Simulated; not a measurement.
Input: A basis named .json is the Basis Set Exchange file of that set.

Input:
```yaml
crystal:
  periodic: [false, false, false]
  atoms:
    - {symbol: Sn, position_ang: [-0.00000000, -0.00000000, -0.28788838]}
    - {symbol: F, position_ang: [0.00000000, 0.00000000, 1.59937991]}
basis:
  gaussian:
    orbitals: def2-QZVPP.json
hamiltonian:
  xc: pbe
total_charge: 1
magnetization: {spin_polarized: false}
correlation: {method: rpa, electrons: outside_noble_gas}
```

### Question
Which total energy does the run end on?

### Answer
-313.12610 Eh (RPA@PBE/def2-QZVPP). The basis has 139 functions.
